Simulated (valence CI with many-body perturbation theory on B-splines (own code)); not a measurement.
## Questions on Fl33+

Computed by configuration interaction combined with many-body perturbation theory (CI+MBPT): three valence electrons over a frozen Dirac-Fock core [Xe] 4f14 5d10, radial functions for each j: 8 s, 8 p, 9 d, 9 f, 6 g, 3 h, 2 i, with the one-electron correlation potential Σ1, the two-electron term Σ2, the three-electron term Σ3, Breit, model QED; selected CI, second order for the rest, scaled by the run's own slope (own B-spline code, finite nucleus).

No measured spectrum was set against this ion. As an estimate, large intervals hold to a few tenths of a per cent, small ones and those within an open d or f shell to about a per cent. The start configuration was taken from a lighter ion of the sequence.

Levels are named by their leading jj configuration (3d3/2^4 stands for four electrons in 3d with j = 3/2), which in mixed levels can hold well under half, so a name can repeat and another be missing.

Rates and lifetimes use the calculated energies. Strong lines usually hold to 10 to 20 %, long lifetimes can be off by a factor of two.

(1) What is the ground level?

(2) Name the longest-lived excited levels whose lifetime is computed, and their main decay.

(3) How well does LS coupling describe the low levels?

(4) What is the ionisation energy?

(5) Where does the other parity begin?

## Answers

(1) (5f5/2^3) J=9/2, composition 60 % 5f3 4I° + 33 % 5f3 2H° + 6 % 5f3 2G°, g = 0.814.

(2) (5f5/2^3) J=5/2 at 46504 cm⁻¹ lives 207 ms, mostly by M1 to (5f5/2^3) J=3/2; (5f5/2^2 5f7/2) J=15/2 at 113200 cm⁻¹ lives 41.7 ms, mostly by M1 to (5f5/2^2 5f7/2) J=13/2; (5f5/2^2 5f7/2) J=13/2 at 98966 cm⁻¹ lives 3.70 ms, mostly by M1 to (5f5/2^2 5f7/2) J=11/2. The lifetime of (5f5/2^3) J=3/2 is too uncertain to give, and may be longer.

(3) Among the lowest 20 levels the leading LS term, summed over configurations, holds 51 % on average. For single configurations the figures are 51 % in LS and 95 % in jj coupling. Terms mix most in the J = 9/2 level at 88291 cm⁻¹, where the leading one holds 35 %.

(4) 973.69 eV.

(5) At (5f5/2^2 6s) J=7/2, 169980 cm⁻¹.

Run time: the run behind this took 2.9 min of wall time on one thread of Intel Xeon at 2.3 GHz. The host was shared with other jobs, which can slow a run.
